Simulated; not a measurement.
## What each rung costs, and what it gives

Saddle point of C3H12Si, closed shell (C₃H₁₀Si (C[SiH](C)C) + H₂ → C₂H₈Si (C[SiH2]C) + CH₄; bonds formed: Si1–H7, C2–H6; bonds broken: Si1–C2, H6–H7), PBE0-D4/def2-TZVP structure:

```csv
atom,x (Å),y (Å),z (Å)
Si1,0.0184,-0.0082,-0.3043
C2,-1.0639,1.0449,1.2893
C3,-0.5919,-1.7012,-0.8035
C4,1.7440,0.5751,-0.7162
H5,-0.8347,0.8995,-1.1770
H6,-0.1187,0.0708,1.3387
H7,0.6624,-0.7247,1.1512
H8,-0.7862,2.0557,0.9920
H9,-2.0706,0.8055,0.9478
H10,-1.0376,0.9791,2.3858
H11,0.1552,-2.4743,-0.6166
H12,-1.4893,-1.9560,-0.2321
H13,-0.8659,-1.6979,-1.8626
H14,2.0030,1.4374,-0.0953
H15,1.7875,0.8963,-1.7606
H16,2.4883,-0.2020,-0.5366
```

Barriers are electronic and count from the start structure reached by relaxing down the imaginary mode.

Computed with an electronic-structure code (basis: as named in each row); correlated methods freeze the cores. B3LYP uses VWN-RPA correlation. Extrapolation: Hartree–Fock as exp(−7.88 √X), correlation as X^−2.97.

Times are rough, for one single point on 8 threads of a shared host (Arm Neoverse V1).

The estimate by CCSD(T) at an estimated basis limit (MP2 extrapolated from triple and quadruple zeta, plus CCSD(T) − MP2 in triple zeta) is 71.61 kcal/mol.

```csv
method,basis,time (s),barrier (kcal/mol),method less estimate
HF,STO-3G,under 1,157.71,86.10
PBE-D4,STO-3G,under 1,115.29,43.68
SPW92,def2-SVP,under 1,54.16,-17.45
B3LYP-D4,6-31G,under 1,86.30,14.69
PBE-D4,def2-SVP,under 1,62.28,-9.33
PBE0-D4,def2-SVP,under 1,66.49,-5.12
SPW92,def2-TZVPP,1,53.65,-17.96
PBE-D4,def2-TZVPP,2,62.07,-9.54
BLYP-D4,def2-TZVPP,2,67.69,-3.92
B3LYP-D4,def2-TZVPP,2,70.16,-1.45
BHLYP-D4,def2-TZVPP,2,74.62,3.01
PBE0-D4,def2-TZVPP,2,65.80,-5.81
wB97M-V,def2-SVP,3,70.03,-1.58
CAM-B3LYP-D4,def2-TZVPP,3,71.56,-0.04
r2SCAN-D4,def2-TZVPP,3,65.45,-6.15
r2SCAN0-D4,def2-TZVPP,4,68.00,-3.61
CCSD(T),def2-SVP,4,75.01,3.40
RPA on PBE,def2-TZVPP,5,72.16,0.55
wB97X-V,def2-TZVPP,6,71.49,-0.12
B2PLYP,def2-TZVPP,6,71.91,0.30
PBE-QIDH,def2-TZVPP,6,69.68,-1.93
wB97M-V,def2-TZVPP,6,70.37,-1.23
B97M-V,def2-TZVPP,7,65.61,-6.00
MP2,def2-QZVPP,38,71.62,0.01
CCSD(T),def2-TZVPP,160,72.11,0.50
```

All methods are single points on the PBE0-D4 structures.

T1 diagnostic: at most 0.011.
